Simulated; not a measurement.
Reactions of CH$_{6}$Si$_{2}$Te (`[SiH3]C1[SiH2][Te]1`).

Isolated molecules relaxed with PBE0-D4/def2-TZVP; ΔE leaves out vibrations. CBS: MP2 limit from def2 TZ/QZ plus the TZ coupled-cluster correction, frozen cores. This one scheme is used for every species. DFT in def2-TZVPP. Elements past krypton have def2 core potentials. For As, Te outer-core shells are correlated without core-valence functions, which leaves a few kJ/mol of doubt a bond. Scalar relativity is left out up to krypton. One conformer a species, not always the lowest.

| reaction | r2SCAN-D4 (eV) |
| --- | --- |
| `[SiH3]C1[SiH2][Te]1` + `C#CO` → `C#CO[SiH3]` + `C1[SiH2][Te]1` | -0.75 |
| `[SiH3]C1[SiH2][Te]1` + `CO[SiH2]S` → `CO[SiH2]S[SiH3]` + `C1[SiH2][Te]1` | -0.57 |
| `[SiH3]C1[SiH2][Te]1` + `[SiH3]C[AsH2]` → `[SiH3]C[AsH][SiH3]` + `C1[SiH2][Te]1` | -0.13 |
| `[SiH3]C1[SiH2][Te]1` + `[OH][AlH][SiH3]` → `[SiH3][O][AlH][SiH3]` + `C1[SiH2][Te]1` | -0.94 |
| `[SiH3]C1[SiH2][Te]1` + `NCBCl` → `[SiH3]NCBCl` + `C1[SiH2][Te]1` | -0.19 |
| `[SiH3]C1[SiH2][Te]1` + `FC1NCO1` → `FC1OCN1[SiH3]` + `C1[SiH2][Te]1` | -0.33 |

Q: Give the CCSD(T)/CBS values in the same order. (Estimate.)

A: The calculation gave: -0.72, -0.51, -0.07, -0.90, -0.16, -0.29 eV.

Largest T1 diagnostic: 0.014, for `[OH][AlH][SiH3]`.

Wall times of runs on species here (5 to 13 atoms): PBE0-D4/def2-TZVPP single point (14 runs), 0.45 to 6 s each on 2 to 4 threads; CCSD(T)/def2-TZVPP single point (14 runs), 2 s to 6.6 min each on 2 to 4 threads, plus one NVIDIA H100 GPU for one of the runs. They ran on various AMD EPYC, Arm Neoverse and Intel Xeon processors (where recorded). Some hosts and some GPUs were shared with other jobs. The program was a development build.
